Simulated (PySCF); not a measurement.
Isomers of C8H10.

All values: B3LYP/def2-SVPD (PySCF) at GFN2-xTB geometries, gas phase, one conformer each. Core orbitals are frozen in the response; Δα² is half the sum of the squared differences of the principal polarisabilities.

Task: Rank by polarisability anisotropy Δα, lowest first.
A. `[CH:1]#[C:2]/[CH:3]=[CH:4]/[CH2:5][CH2:6][CH:7]=[CH2:8]` with C3–C4–C5–C6 122°, C4–C5–C6–C7 -65°, C5–C6–C7–C8 -119°
B. `[CH2:1]=[CH:2][CH2:3][CH:4]1[CH:5]=[CH:6][CH:7]=[CH:8]1` with C1–C2–C3–C4 -120°, C2–C3–C4–C5 69°
C. `[CH2:1]=[CH:2][CH2:3]/[CH:4]=[CH:5]\[C:6]#[C:7][CH3:8]` with C1–C2–C3–C4 -114°, C2–C3–C4–C5 -116°
D. `[CH:1]#[C:2][C@@H:3]1[CH:4]=[CH:5][C@@H:6]([CH3:7])[CH2:8]1` with C2–C3–C4–C5 -105°, C4–C5–C6–C7 -134°, C5–C6–C8–C3 20°, C2–C3–C8–C6 98°
E. `[CH:1]#[C:2][C@@H:3]1[CH2:4][CH2:5][C@@H:6]2[CH2:7][C@H:8]12` with C2–C3–C4–C5 -149°, C3–C4–C5–C6 28°, C4–C5–C6–C7 48°, C5–C6–C7–C8 -97°

Result: E (4.52 Å³), D (5.24 Å³), B (5.71 Å³), A (9.51 Å³), C (11.66 Å³).

Task: Rank by mean static polarisability, highest first.
A. `[CH:1]#[C:2][C@@H:3]1[CH2:4][CH2:5][C@@H:6]2[CH2:7][C@H:8]12` with C2–C3–C4–C5 -149°, C3–C4–C5–C6 28°, C4–C5–C6–C7 48°, C5–C6–C7–C8 -97°
B. `[CH:1]#[C:2][C@@H:3]1[CH:4]=[CH:5][C@@H:6]([CH3:7])[CH2:8]1` with C2–C3–C4–C5 -105°, C4–C5–C6–C7 -134°, C5–C6–C8–C3 20°, C2–C3–C8–C6 98°
C. `[CH2:1]=[CH:2][CH2:3][CH:4]1[CH:5]=[CH:6][CH:7]=[CH:8]1` with C1–C2–C3–C4 -120°, C2–C3–C4–C5 69°
D. `[CH2:1]=[CH:2][CH2:3]/[CH:4]=[CH:5]\[C:6]#[C:7][CH3:8]` with C1–C2–C3–C4 -114°, C2–C3–C4–C5 -116°
E. `[CH:1]#[C:2]/[CH:3]=[CH:4]/[CH2:5][CH2:6][CH:7]=[CH2:8]` with C3–C4–C5–C6 122°, C4–C5–C6–C7 -65°, C5–C6–C7–C8 -119°

Result: D (15.43 Å³), E (14.96 Å³), C (13.56 Å³), B (13.29 Å³), A (12.70 Å³).

Task: Rank by HOMO energy, highest first.
A. `[CH:1]#[C:2]/[CH:3]=[CH:4]/[CH2:5][CH2:6][CH:7]=[CH2:8]` with C3–C4–C5–C6 122°, C4–C5–C6–C7 -65°, C5–C6–C7–C8 -119°
B. `[CH2:1]=[CH:2][CH2:3]/[CH:4]=[CH:5]\[C:6]#[C:7][CH3:8]` with C1–C2–C3–C4 -114°, C2–C3–C4–C5 -116°
C. `[CH:1]#[C:2][C@@H:3]1[CH:4]=[CH:5][C@@H:6]([CH3:7])[CH2:8]1` with C2–C3–C4–C5 -105°, C4–C5–C6–C7 -134°, C5–C6–C8–C3 20°, C2–C3–C8–C6 98°
D. `[CH:1]#[C:2][C@@H:3]1[CH2:4][CH2:5][C@@H:6]2[CH2:7][C@H:8]12` with C2–C3–C4–C5 -149°, C3–C4–C5–C6 28°, C4–C5–C6–C7 48°, C5–C6–C7–C8 -97°
E. `[CH2:1]=[CH:2][CH2:3][CH:4]1[CH:5]=[CH:6][CH:7]=[CH:8]1` with C1–C2–C3–C4 -120°, C2–C3–C4–C5 69°

Result: E (-6.15 eV), B (-6.34 eV), A (-6.65 eV), C (-6.99 eV), D (-7.24 eV).

All values together:

```csv
SMILES,μ (D),HOMO (eV),LUMO (eV),α (Å³),Δα (Å³)
C=CCC1C=CC=C1,0.37,-6.15,-0.87,13.56,5.71
C#C/C=C/CCC=C,1.01,-6.65,-1.00,14.96,9.51
C=CC/C=C\C#CC,0.74,-6.34,-0.86,15.43,11.66
C#C[C@@H]1CC[C@@H]2C[C@@H]21,0.99,-7.24,0.44,12.70,4.52
C#C[C@@H]1C=C[C@@H](C)C1,0.80,-6.99,-0.04,13.29,5.24
```

Conformers: `[CH2:1]=[CH:2][CH2:3][CH:4]1[CH:5]=[CH:6][CH:7]=[CH:8]1` with C1–C2–C3–C4 -120°, C2–C3–C4–C5 69°; `[CH:1]#[C:2]/[CH:3]=[CH:4]/[CH2:5][CH2:6][CH:7]=[CH2:8]` with C3–C4–C5–C6 122°, C4–C5–C6–C7 -65°, C5–C6–C7–C8 -119°; `[CH2:1]=[CH:2][CH2:3]/[CH:4]=[CH:5]\[C:6]#[C:7][CH3:8]` with C1–C2–C3–C4 -114°, C2–C3–C4–C5 -116°; `[CH:1]#[C:2][C@@H:3]1[CH2:4][CH2:5][C@@H:6]2[CH2:7][C@H:8]12` with C2–C3–C4–C5 -149°, C3–C4–C5–C6 28°, C4–C5–C6–C7 48°, C5–C6–C7–C8 -97°; `[CH:1]#[C:2][C@@H:3]1[CH:4]=[CH:5][C@@H:6]([CH3:7])[CH2:8]1` with C2–C3–C4–C5 -105°, C4–C5–C6–C7 -134°, C5–C6–C8–C3 20°, C2–C3–C8–C6 98°.

Time and hardware: 5 timed runs behind this (TDDFT B3LYP/def2-SVPD; inputs of 18 atoms) took 31 to 80 s of wall time each (median 38 s), on one thread of Arm Neoverse V1 (where recorded). Some hosts were shared with other jobs, which can slow a run.
